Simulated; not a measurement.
The numbers below are computed, except where a source is named.
Po8+, 76 electrons, occupied as [Xe] 4f14 5d8. Level of theory: scalar-relativistic Kohn-Sham, BLYP, spin-polarised, spherical densities, finite nucleus; open shells are filled with parallel spins first (spin-orbit coupling, left out, can overturn this in heavy ions); Fermi nuclear charge, rms radius 5.5628 fm (a radial shooting solver on a logarithmic mesh with Libxc functionals).

Normalised radial functions P(r) = r R(r), r in bohr:

```
   r/bohr * 5d up, o 6s up, + 6s down (the largest magnitude, 1.08, reaches the edge; | marks zero, & curves that meet)
 0.001063                             *&
 0.001637                             * &
 0.002521                             * &
 0.003883                             *  &
 0.005981                             *  &
 0.009213                             *  &
  0.01419                             *&
  0.02186                            &|*
  0.03367                         &   |  *
  0.05186                         &   |     *
  0.07989                             | &      *
   0.1231                             |     &  *
   0.1895                           * &
    0.292               *    &        |
   0.4497                       *     |  &
   0.6927                             |            &     *
    1.067                    &        |                          *
    1.644     &                       |             *
    2.532                  &          | *
      3.9                            &*
```

5d up: eigenvalue -139.88 eV, 2 radial nodes at r = 0.177, 0.499 bohr, <r> = 1.09 bohr, 90 % of the charge inside 1.58 bohr. 6s up (empty): eigenvalue -108.38 eV, 5 radial nodes at r = 0.0180, 0.0727, 0.187, 0.417, 0.934 bohr, <r> = 1.68 bohr, 90 % of the charge inside 2.34 bohr. 6s down (empty): eigenvalue -107.32 eV, 5 radial nodes at r = 0.0180, 0.0727, 0.187, 0.417, 0.933 bohr, <r> = 1.69 bohr, 90 % of the charge inside 2.36 bohr.

Run time: the calculation behind this needed 0.3 s on one thread (processor not recorded).
